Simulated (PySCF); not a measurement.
An EPR property job and its printed output. Input:

```
{"job": {"kind": "epr", "basis": "pcH-1"}, "charge": 0, "multiplicity": 2}
C     -2.191211    -1.034269     0.949033
C     -1.521880    -0.384759     0.009547
C     -1.862663     1.006016    -0.422488
C     -0.312041    -0.993348    -0.671454
C      0.926866    -0.563030     0.025924
S      1.704209     0.897086    -0.444917
C      3.191814     0.818346     0.597617
H     -1.933269    -2.037708     1.243938
H     -3.029557    -0.588932     1.458283
H     -2.625308     1.441402     0.218088
H     -0.975215     1.637837    -0.401810
H     -2.233481     0.994761    -1.447671
H     -0.275233    -0.673957    -1.714582
H     -0.381522    -2.083927    -0.631132
H      1.079025    -0.864895     1.049900
H      2.897998     0.798326     1.642872
H      3.774291     1.709712     0.390383
H      3.758419    -0.072343     0.342533
```

The calculation used PySCF 2.14.0, UKS B3LYP, pcH-1 on C H S, non-relativistic, mean-field spin-orbit, GIAO. The structure is a single GFN2-xTB conformer in the gas phase; no vibrational or solvent corrections. Couplings are sensitive to structure, and on GFN2-xTB geometries they can be far from those on DFT ones.

Output of the driver script. Atoms in this output count from 0.

```
UKS, coarse grid
  cycle   1  E = -633.34565474  |g| = 3.51e-01
  cycle   2  E = -633.32959323  |g| = 3.87e-01
  cycle   3  E = -633.40801912  |g| = 4.99e-02
  cycle   4  E = -633.40885839  |g| = 3.87e-02
  cycle   5  E = -633.40960608  |g| = 6.72e-03
  cycle   6  E = -633.40963121  |g| = 4.89e-03
  cycle   7  E = -633.40964606  |g| = 1.81e-03
  cycle   8  E = -633.40964772  |g| = 9.19e-04
UKS, final grid
  cycle   1  E = -633.40964537  |g| = 1.51e-03
  cycle   2  E = -633.40964278  |g| = 2.74e-03
  cycle   3  E = -633.40964648  |g| = 1.89e-04
  cycle   4  E = -633.40964650  |g| = 4.31e-05
  cycle   5  E = -633.40964650  |g| = 3.27e-05
  cycle   6  E = -633.40964650  |g| = 6.26e-06
E = -633.40964650 Eh   <S^2> = 0.7546 (exact 0.7500)
g shifts (ppm)      1          2          3
  rmc          -169       -169       -169
  gc              9         18         22
  oz_so        -268       1597       5474
  total        -428       1447       5327
hyperfine (MHz)  atom isotope    a_iso     a_fc   dipolar eigenvalues
    0   13C       1.80       1.81     -3.58     -2.48      6.06
    1   13C      53.18      53.18     -6.48     -3.39      9.87
    2   13C      -0.17      -0.17     -0.49     -0.41      0.89
    3   13C     -23.44     -23.46     -1.94     -0.47      2.41
    4   13C     130.40     130.10    -68.75    -68.15    136.90
    5   33S       5.02       5.39    -23.21    -19.02     42.22
    6   13C       7.82       7.82     -1.56     -0.81      2.38
    7    1H      -1.88      -1.88     -1.64     -0.43      2.07
    8    1H       0.13       0.13     -2.16     -0.92      3.08
    9    1H       2.63       2.63     -1.16     -0.69      1.85
   10    1H      -1.62      -1.62     -2.76     -1.47      4.23
   11    1H      -1.78      -1.78     -1.33     -0.93      2.26
   12    1H       9.56       9.55     -4.21     -3.82      8.03
   13    1H      49.01      49.01     -4.88     -4.11      8.99
   14    1H     -26.88     -26.98    -31.17     -1.81     32.98
   15    1H       9.45       9.44     -2.86     -1.95      4.81
   16    1H      -1.30      -1.30     -2.32     -1.68      4.00
   17    1H      11.31      11.30     -3.29     -2.08      5.37
```

|g| in the SCF lines is the orbital gradient. In the g block, columns 1 to 3 are the principal axes in rising order; rmc is the relativistic mass correction, gc the gauge correction and oz_so the orbital-Zeeman/spin–orbit term. a_fc is the Fermi-contact part of a_iso, the rest being spin–orbit.

Q: Is the state sound, as far as the log shows?

A: The SCF converged after 14 cycles in all, 8 of them on the coarse grid; no stability test was run. ⟨S²⟩ = 0.7546 against the exact 0.7500, so spin contamination is small.

Q: What are the principal g values and g_iso?

A: Adding the total shifts to 2.002319 gives 2.00189, 2.00377, 2.00765; their mean shift is 2115 ppm, so g_iso = 2.00443.

Q: Which couplings shape the isotropic spectrum at natural abundance (0.05 mT or more)? Keep the log's numbering.

A: atoms 12, 13 (1H, I = 1/2): mean 29.3 MHz = 1.04 mT in magnitude, a 1:2:1 triplet; atom 14 (1H, I = 1/2): -26.9 MHz = 0.96 mT in magnitude, a 1:1 doublet; atoms 15, 16, 17 (1H, I = 1/2): mean 6.5 MHz = 0.23 mT in magnitude, a 1:3:3:1 quartet; atom 7 (1H, I = 1/2): -1.9 MHz = 0.07 mT in magnitude, a 1:1 doublet. Together 48 lines to first order. Class means assume fast exchange of nuclei equivalent by connectivity; if that motion is slow, each nucleus keeps its own coupling. The three 1H nuclei of mean +6.5 MHz run from -1.3 to 11.3 MHz in the frozen geometry. The 1H value of +29.3 MHz is a mean of couplings from 9.6 to 49.0 MHz in this one geometry, not an average over conformers.

Q: How large is the spin–orbit part of a_iso for atom 4 (13C)?

A: a_iso − a_fc = 130.40 − (130.10) = +0.30 MHz.

The species is `C=C(C)C[CH]SC` [radical]. The run used 295 basis functions and 11 iterations of the response equations. 

On an Intel Xeon at 2.50 GHz with one thread, on a shared host, this took 3.3 min wall (grids of density and orbitals included) and 0.97 GiB of memory at its peak.

Conformer computed: `[CH2:1]=[C:2]([CH3:3])[CH2:4][CH:5][S:6][CH3:7]`: C1–C2–C4–C5 -94°, C2–C4–C5–S6 -88°, C4–C5–S6–C7 -175°.
Labels such as C1 count atoms from 1, the log's own numbers from 0.
